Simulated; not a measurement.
`CC(C)[SiH]` and `CC(C)BCl` differ in one atom or group.

PBE0-D4/def2-TZVP geometries, multiplicity 1. Each molecule was computed in one conformer, which needn't be the lowest.

```
                                          property  `CC(C)[SiH]`
               HOMO–LUMO gap (PBE/def2-TZVPP) / eV          2.87
              HOMO–LUMO gap (PBE0/def2-TZVPP) / eV          4.75
                LUMO energy (PBE0/def2-TZVPP) / eV         -1.36
                 LUMO energy (PBE/def2-TZVPP) / eV         -2.22
size of the dipole moment (ωB97M-V/def2-TZVPP) / D          1.69
  size of the dipole moment (B3LYP/def2-TZVPP) / D          1.74
```

Problem. Give the same properties after the change, and the shifts. (Estimate.)

Solution. Computed: 
```json
{"property": "HOMO–LUMO gap (PBE/def2-TZVPP) / eV", "`CC(C)BCl`": "4.62", "shift": "1.75"}
{"property": "HOMO–LUMO gap (PBE0/def2-TZVPP) / eV", "`CC(C)BCl`": "6.97", "shift": "2.22"}
{"property": "LUMO energy (PBE0/def2-TZVPP) / eV", "`CC(C)BCl`": "-1.20", "shift": "0.16"}
{"property": "LUMO energy (PBE/def2-TZVPP) / eV", "`CC(C)BCl`": "-2.19", "shift": "0.03"}
{"property": "size of the dipole moment (ωB97M-V/def2-TZVPP) / D", "`CC(C)BCl`": "1.28", "shift": "-0.41"}
{"property": "size of the dipole moment (B3LYP/def2-TZVPP) / D", "`CC(C)BCl`": "1.29", "shift": "-0.45"}
```

With PBE0 the HOMO falls by 2.06 eV and the LUMO rises by 0.16 eV, so the gap widens by about 2.22 eV. PBE moves the HOMO by -1.73 eV and ωB97M-V by -2.26 eV. The zero-point energy changes by 18.9 kJ/mol with +3 modes. Dipoles are sizes alone; their direction can turn.

B3LYP here is the variant with VWN-RPA as its local correlation; programs differ in this.

Positive LUMOs are unbound, so they and the gaps depend on the basis.

Wall times of runs on species here (12 to 13 atoms): PBE0-D4/def2-TZVPP single point (2 runs), 3.2 to 4.6 s each; B97M-V/def2-TZVPP single point (2 runs), 11 to 16 s each; wB97M-V/def2-TZVPP single point (2 runs), 13 to 20 s each; PBE0-D4/def2-TZVP relaxation (2 runs), 36 to 49 s each; PBE0-D4/def2-TZVP vibrational analysis (2 runs), 3.2 to 3.9 min each. They ran on 2 to 4 threads of Arm Neoverse V1 (where recorded). Some hosts were shared, so the times are rough. The program was a development build.
